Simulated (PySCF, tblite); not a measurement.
Computed geometry: GFN2-xTB, gas phase. One conformer each, none proved a minimum here. Atom numbers follow the mapped SMILES.

Task: Order the C–C distances, shortest first.
A. C3–C10 in `[CH:1]#[C:2][C@@:3]1([CH2:4][Cl:5])[CH:6]=[CH:7][SiH2:8][CH2:9][CH2:10]1` with C2–C3–C4–Cl5 175°, C2–C3–C6–C7 95°, C6–C7–Si8–C9 -2°, C7–Si8–C9–C10 32°, Si8–C9–C10–C3 -63°
B. C1–C2 in `[CH:1]#[C:2]/[CH:3]=[C:4]1/[CH2:5][CH2:6][C@@H:7]1[CH2:8][CH:9]=[CH2:10]` with C6–C7–C8–C9 71°, C7–C8–C9–C10 -115°
C. C5–C7 in `[CH3:1][P:2]1[CH:3]=[CH:4][CH:5]([F:6])[CH:7]=[CH:8]1` with C1–P2–C3–C4 137°, C3–C4–C5–F6 -163°, C4–C5–C7–C8 41°, C1–P2–C8–C7 -137°
D. C1–C2 in `[CH2:1]=[CH:2][C:3]1=[C:4]([F:5])[CH2:6][PH:7][CH2:8]1` with C1–C2–C3–C4 -176°, C3–C4–C6–P7 16°, C4–C6–P7–C8 -20°, C6–P7–C8–C3 20°, C2–C3–C8–P7 166°
E. C1–C2 in `[CH3:1][CH2:2][p:3]1[cH:4][cH:5][cH:6][c:7]1[F:8]` with C1–C2–P3–C4 -45°

Result: B (1.201 Å), D (1.329 Å), C (1.501 Å), E (1.521 Å), A (1.538 Å).

- 1.201 Å: drawn triple, terminal alkyne carbon to alkyne carbon
- 1.329 Å: drawn double, terminal =CH2 carbon to alkene CH carbon
- 1.501 Å: drawn single, sp3 C–F carbon to alkene CH carbon, in a 6-membered ring
- 1.521 Å: drawn single, methyl carbon to chain CH2 carbon
- 1.538 Å: drawn single, allylic carbon to ring CH2 carbon, in a 6-membered ring

Task: Order these C–C–C angles, narrowest first.
A. C4–C3–C8 in `[CH2:1]=[CH:2][C:3]1=[C:4]([F:5])[CH2:6][PH:7][CH2:8]1` with C1–C2–C3–C4 -176°, C3–C4–C6–P7 16°, C4–C6–P7–C8 -20°, C6–P7–C8–C3 20°, C2–C3–C8–P7 166°
B. C4–C5–C6 in `[CH3:1][CH2:2][p:3]1[cH:4][cH:5][cH:6][c:7]1[F:8]` with C1–C2–P3–C4 -45°
C. C3–C4–C5 in `[CH3:1][P:2]1[CH:3]=[CH:4][CH:5]([F:6])[CH:7]=[CH:8]1` with C1–P2–C3–C4 137°, C3–C4–C5–F6 -163°, C4–C5–C7–C8 41°, C1–P2–C8–C7 -137°
D. C5–C11–C9 in `[CH3:1][O:2][C:3](=[O:4])[C@H:5]1[CH2:6][CH2:7][CH2:8][C:9](=[O:10])[CH2:11]1` with C1–O2–C3–O4 0°, O2–C3–C5–C6 112°, C3–C5–C6–C7 177°, C5–C6–C7–C8 -59°, C6–C7–C8–C9 56°, C7–C8–C9–O10 127°
E. C4–C7–C6 in `[CH:1]#[C:2]/[CH:3]=[C:4]1/[CH2:5][CH2:6][C@@H:7]1[CH2:8][CH:9]=[CH2:10]` with C6–C7–C8–C9 71°, C7–C8–C9–C10 -115°
F. C2–C3–C6 in `[CH:1]#[C:2][C@@:3]1([CH2:4][Cl:5])[CH:6]=[CH:7][SiH2:8][CH2:9][CH2:10]1` with C2–C3–C4–Cl5 175°, C2–C3–C6–C7 95°, C6–C7–Si8–C9 -2°, C7–Si8–C9–C10 32°, Si8–C9–C10–C3 -63°

Result: E (88.5°), F (107.2°), D (111.2°), A (113.1°), B (114.7°), C (121.7°).

Timing: 4 of the runs behind this (inputs of 16 to 23 atoms) took 0.4 to 63 s of wall time each, on one thread of Arm Neoverse N1 or Arm Neoverse V1 (where recorded). Some hosts were shared, so the times are rough.
